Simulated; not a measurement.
A made-up structure of CH$_{4}$BOSi (charge -1), closed shell:

```tsv
atom	x (Å)	y (Å)	z (Å)
B1	-0.3852	0.9005	-0.2069
C2	0.4956	0.4928	0.8979
O3	1.1898	0.1443	1.7579
Si4	-0.3977	-1.1028	-0.9913
H5	-1.4916	1.1931	0.1780
H6	-1.0847	-0.8085	-2.1987
H7	1.1120	-1.3914	-0.9567
H8	-0.6948	-1.8745	0.3049
```

It is relaxed with PBE-D4/def2-SVPD and then PBE0-D4/def2-TZVPD. Atoms count as bonded within 1.22 times the sum of their covalent radii (H–H: 0.88 Å). The end point is not checked to be a true minimum.

**Question.** Does its bonding change? (Judge from chemistry; the calculation decides.)

**Answer.** The calculation gives: No: no bond forms or breaks.

Where it ends: The first stage lowers the energy by 1.68 eV in 11 steps. It ends as CH₄BOSi ([O][C][BH][SiH3]), total charge -1:
```json
{"atom": "B1", "x (Å)": "-0.5420", "y (Å)": "0.5120", "z (Å)": "0.2896"}
{"atom": "C2", "x (Å)": "0.6570", "y (Å)": "0.7750", "z (Å)": "1.0027"}
{"atom": "O3", "x (Å)": "1.6681", "y (Å)": "0.9692", "z (Å)": "1.5835"}
{"atom": "Si4", "x (Å)": "-0.4227", "y (Å)": "-1.0759", "z (Å)": "-0.8387"}
{"atom": "H5", "x (Å)": "-1.4988", "y (Å)": "1.2290", "z (Å)": "0.4099"}
{"atom": "H6", "x (Å)": "-0.6439", "y (Å)": "-0.8940", "z (Å)": "-2.3276"}
{"atom": "H7", "x (Å)": "0.9194", "y (Å)": "-1.7548", "z (Å)": "-0.7730"}
{"atom": "H8", "x (Å)": "-1.3937", "y (Å)": "-2.2069", "z (Å)": "-0.5612"}
```

Labels in which every atom is bracketed show which atoms are joined, not bond orders.

For scale, one of the runs: PBE0-D4/def2-TZVPD relaxation, 193 basis functions, launched by `dft run in.yaml --threads 2 --pin off --events-out ev --progress --plain --max-ram 4352MiB`. The run took about 35 s on 2 CPU threads of an Arm Neoverse V1 (shared host).
